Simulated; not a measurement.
C$_{2}$H$_{8}$AlNSi (`C=C[NH][AlH][SiH3]`). Charge 0, multiplicity 1.

```json
{"atom": "C1", "x (Å)": "1.132", "y (Å)": "1.730", "z (Å)": "2.224"}
{"atom": "C2", "x (Å)": "0.823", "y (Å)": "1.485", "z (Å)": "0.951"}
{"atom": "N3", "x (Å)": "0.225", "y (Å)": "0.340", "z (Å)": "0.452"}
{"atom": "Al4", "x (Å)": "-0.203", "y (Å)": "-0.020", "z (Å)": "-1.246"}
{"atom": "Si5", "x (Å)": "-1.256", "y (Å)": "-2.190", "z (Å)": "-1.677"}
{"atom": "H6", "x (Å)": "0.928", "y (Å)": "1.013", "z (Å)": "3.012"}
{"atom": "H7", "x (Å)": "1.599", "y (Å)": "2.664", "z (Å)": "2.503"}
{"atom": "H8", "x (Å)": "1.044", "y (Å)": "2.231", "z (Å)": "0.192"}
{"atom": "H9", "x (Å)": "0.032", "y (Å)": "-0.335", "z (Å)": "1.181"}
{"atom": "H10", "x (Å)": "0.149", "y (Å)": "1.112", "z (Å)": "-2.297"}
{"atom": "H11", "x (Å)": "-1.567", "y (Å)": "-2.383", "z (Å)": "-3.121"}
{"atom": "H12", "x (Å)": "-0.372", "y (Å)": "-3.315", "z (Å)": "-1.254"}
{"atom": "H13", "x (Å)": "-2.534", "y (Å)": "-2.332", "z (Å)": "-0.920"}
```

Task: What are the harmonic wavenumbers in cm⁻¹ at PBE0-D4/def2-TZVP (finite differences of forces, unscaled)? (Best estimate.)

Result: The calculation gave: 60i, 78, 94, 145, 207, 363, 377, 441, 461, 498, 633, 646, 731, 765, 838, 862, 938, 939, 1008, 1016, 1217, 1334, 1350, 1461, 1704, 1929, 2195, 2201, 2212, 3157, 3163, 3264, 3573.

Task: Is this a minimum?

Result: No: 1 imaginary mode, so it is a saddle point.

Wall-clock times of runs on this molecule (13 atoms): PBE0-D4/def2-TZVP relaxation, 26 s; PBE0-D4/def2-TZVP vibrational analysis, 3.1 min. They ran on 4 threads of AMD EPYC 7B13. The hosts were shared, so the times are rough. The program was a development build.
